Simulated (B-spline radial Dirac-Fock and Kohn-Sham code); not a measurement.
# Magnetic form factor of the 6d shell of Bh

System: neutral bohrium in the configuration [Rn] 5f14 6d4 7s2 7p1 (not the ground configuration).

Level of theory: Dirac-Fock densities; an atomic code on a B-spline grid. ⟨j_K⟩ is the integral of the 6d radial density with the spherical Bessel function j_K(4πsr), s = sin θ/λ.

| s (Å⁻¹) | ⟨j0⟩ | ⟨j2⟩ | ⟨j4⟩ |
| --- | --- | --- | --- |
| 0 | 1.0000 | 0.0000 | 0.0000 |
| 0.05 | 0.9127 | 0.0342 | 0.0005 |
| 0.1 | 0.6960 | 0.1117 | 0.0069 |
| 0.15 | 0.4436 | 0.1844 | 0.0250 |
| 0.2 | 0.2297 | 0.2211 | 0.0524 |
| 0.25 | 0.0835 | 0.2182 | 0.0807 |
| 0.3 | 0.0017 | 0.1879 | 0.1021 |
| 0.35 | -0.0328 | 0.1449 | 0.1131 |
| 0.4 | -0.0382 | 0.1010 | 0.1137 |
| 0.45 | -0.0290 | 0.0629 | 0.1060 |
| 0.5 | -0.0147 | 0.0335 | 0.0928 |
| 0.6 | 0.0101 | 0.0006 | 0.0606 |
| 0.7 | 0.0206 | -0.0076 | 0.0319 |
| 0.8 | 0.0196 | -0.0040 | 0.0122 |
| 0.9 | 0.0133 | 0.0025 | 0.0017 |
| 1 | 0.0064 | 0.0078 | -0.0021 |
| 1.1 | 0.0012 | 0.0103 | -0.0018 |
| 1.2 | -0.0016 | 0.0104 | 0.0003 |
| 1.4 | -0.0019 | 0.0066 | 0.0048 |
| 1.6 | 0.0008 | 0.0022 | 0.0064 |

Radial moments of the shell: ⟨r²⟩ = 4.975, ⟨r⁴⟩ = 44.90, ⟨r⁶⟩ = 707.6 in powers of bohr.

Values without a named source are computed, but for edge energies of neutral atoms, which are taken from tables.
